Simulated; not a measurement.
Reactions of C₃H₇B₂F (`BC=C(B)CF`).

Gas-phase electronic energies from the program, PBE0-D4/def2-TZVP geometries. CBS: MP2 limit from def2 TZ/QZ plus the TZ coupled-cluster correction, frozen cores. This one scheme is used for every species, atoms too. Double bonds are as drawn, so ΔE can hold a change between cis and trans. DFT in def2-TZVPP. No spin–orbit coupling; open shells (•) take unrestricted orbitals. Spin–orbit coupling would lower the free atoms: a little for B, C, F. Each species was taken in one conformer, which may not be the lowest. Close contacts that the SMILES don't draw, and that count in the energies: F···B 1.81 Å in `B/C=C(/B)CF`.

```csv
reaction,B2PLYP (eV),ωB97X-V (eV),ωB97M-V (eV),CCSD(T)/CBS(def2) (eV)
`B/C=C(/B)CF` → `BB(F)/C=C/C`,-1.84,-1.77,-1.74,-1.83
`B/C=C(/B)CF` + `SBS` → `BSBS` + `B/C=C/CF`,-0.54,-0.47,-0.44,-0.52
`B/C=C(/B)CF` + `C1CO1` → `BC1CO1` + `B/C=C/CF`,0.13,0.19,0.20,0.16
`B/C=C(/B)CF` + H₂ → `B/C=C/B` + fluoromethane,-0.27,-0.14,-0.11,-0.20
`B/C=C(/B)CF` + H₂ → `B/C=C/CF` + BH₃,0.10,0.15,0.21,0.16
`B/C=C(/B)CF` → `C=CBB(C)F`,-2.26,-2.16,-2.17,-2.25
`B/C=C(/B)CF` + `CNBN` → `BNBNC` + `B/C=C/CF`,-0.98,-0.91,-0.91,-0.96
`B/C=C(/B)CF` → 2 B• + 3 C• + F• + 7 H•,52.62,53.05,53.22,52.69
`B/C=C(/B)CF` + `N=CF` → `F/C=N\CF` + `B/C=C/B`,0.41,0.48,0.53,0.48
`B/C=C(/B)CF` + NH₃ → `B/C=C(/B)N` + fluoromethane,0.05,0.16,0.18,0.19
```

Largest T1 diagnostic: 0.015, for `BSBS`.

Wall times of runs on species here (2 to 13 atoms): PBE0-D4/def2-TZVPP single point (18 runs), 0.05 to 3.7 s each; wB97X-V/def2-TZVPP single point (18 runs), 0.15 to 10 s each; PBE0-D4/def2-TZVP relaxation (18 runs), 0.15 to 64 s each; PBE0-D4/def2-TZVP vibrational analysis (13 runs), 0.15 s to 2.6 min each. They ran on 2 to 4 threads of various AMD EPYC, Arm Neoverse and Intel Xeon processors (where recorded). Some hosts were shared, and the program was a development build.
